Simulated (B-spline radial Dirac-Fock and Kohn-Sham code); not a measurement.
## Internal conversion coefficients of Bh at 699 keV

Z = 107 (bohrium), transition energy 699 keV. The computed values come from a B-spline atomic structure program: a Dirac-Hartree-Slater potential of the neutral atom with a Latter tail (no hole, which puts coefficients of high multipoles low close above an edge), finite nucleus with surface currents. Subshells that would emit electrons below 1 keV are left out.

The run's input, task.json:

```json
{"items": [{
  "Z": 107,
  "q": 0,
  "cfg": [[1, 0, 2], [2, 0, 2], [2, 1, 6], [3, 0, 2], [3, 1, 6], [3, 2, 10], [4, 0, 2], [4, 1, 6], [4, 2, 10], [4, 3, 14], [5, 0, 2], [5, 1, 6], [5, 2, 10], [5, 3, 14], [6, 0, 2], [6, 1, 6], [6, 2, 5], [7, 0, 2]],
  "A": 270,
  "rrms": 5.9733,
  "do": "conversion",
  "gamma": [699.0],
  "edges": {"K": 169848.57, "L1": 33858.15, "L2": 32959.16, "L3": 24494.35, "M1": 8979.95, "M2": 8538.05, "M3": 6507.88, "M4": 5802.91, "M5": 5435.11, "N1": 2505.92, "N2": 2291.13, "N3": 1720.78, "N4": 1381.06, "N5": 1284.08, "N6": 835.7, "N7": 807.5, "O1": 620.22, "O2": 526.19, "O3": 368.4, "O4": 229.86, "O5": 206.8, "P1": 103.26, "P2": 71.61}
}]}
```

Run with: `python xray2_run.py task.json out`

| subshell | electron energy (keV) | E3 | E4 | E5 | M3 | M5 |
| --- | --- | --- | --- | --- | --- | --- |
| K | 529.15 | 0.0717 | 0.140 | 0.256 | 0.843 | 2.02 |
| L1 | 665.14 | 0.0274 | 0.0792 | 0.209 | 0.294 | 1.30 |
| L2 | 666.04 | 0.0535 | 0.198 | 0.618 | 0.0836 | 0.545 |
| L3 | 674.51 | 0.00431 | 0.0142 | 0.0487 | 0.0319 | 0.654 |
| M1 | 690.02 | 0.00759 | 0.0233 | 0.0649 | 0.0795 | 0.390 |
| M2 | 690.46 | 0.0156 | 0.0595 | 0.191 | 0.0247 | 0.171 |
| M3 | 692.49 | 0.00135 | 0.00453 | 0.0161 | 0.0104 | 0.229 |
| M4 | 693.20 | 2.94e-05 | 0.000407 | 0.00358 | 0.000229 | 0.00753 |
| M5 | 693.56 | 1.54e-05 | 0.000118 | 0.000666 | 2.16e-05 | 0.00387 |
| N1 | 696.49 | 0.00226 | 0.00704 | 0.0199 | 0.0236 | 0.119 |
| N2 | 696.71 | 0.00459 | 0.0177 | 0.0574 | 0.00731 | 0.0515 |
| N3 | 697.28 | 0.000403 | 0.00136 | 0.00489 | 0.00315 | 0.0707 |
| N4 | 697.62 | 1.03e-05 | 0.000144 | 0.00128 | 8.11e-05 | 0.00270 |
| N5 | 697.72 | 5.40e-06 | 4.18e-05 | 0.000238 | 7.62e-06 | 0.00140 |
| N6 | 698.16 | 1.58e-08 | 7.48e-08 | 8.46e-07 | 2.93e-08 | 6.09e-06 |
| N7 | 698.19 | 9.40e-09 | 4.39e-08 | 4.63e-07 | 5.78e-09 | 1.09e-06 |
| total |  | 0.191 | 0.555 | 1.52 | 1.41 | 5.65 |

Q: For a pure E5 transition, what fraction of decays emits a photon?

A: 1/(1 + α) = 0.397 with the total α = 1.52; the total includes the outer subshells that are not listed.
